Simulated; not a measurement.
All-electron atom: Bh+ in [Rn] 5f14 6d3 7s2 7d1 (not the ground configuration). Calculated with a radial shooting solver on a logarithmic mesh with Libxc functionals: scalar-relativistic Kohn-Sham, PBE, spin-polarised, spherical densities, finite nucleus; open shells are filled with parallel spins first (spin-orbit coupling, left out, can overturn this in heavy ions); Fermi nuclear charge, rms radius 5.97 fm (estimated from 0.836 A^(1/3) + 0.57 fm).

Radial electron density D(r) = 4 pi r^2 rho(r):

```
   r/bohr * D(r) (the largest magnitude, 216, reaches the edge; | marks zero)
 0.001814 |                      *
 0.002538 |                             *
  0.00358 |                                    *
  0.00501 |                                        *
 0.007011 |                                        *
 0.009811 |                                     *
  0.01384 |                                   *
  0.01937 |                                        *
   0.0271 |                                                    *
  0.03792 |                                                      *
  0.05349 |                                            *
  0.07485 |                                                *
   0.1047 |                                                      *
   0.1466 |                                      *
   0.2067 |                                        *
   0.2893 |                                 *
   0.4048 |                *
   0.5665 |                *
   0.7991 |         *
    1.118 |    *
    1.565 | *
     2.19 |*
    3.089 *
    4.322 *
    6.048 *
    8.463 *
    11.94 *
    16.71 *
```

D(r) has 5 maxima, at r = 0.00602, 0.0336, 0.0967, 0.229, 0.527 bohr, and minima at 0.0133, 0.0594, 0.165, 0.446 bohr, inside which lie 1.78, 10.57, 30.20, 62.93 electrons.

Time and hardware: the run behind this took 0.53 s of wall time on one thread (processor not recorded).
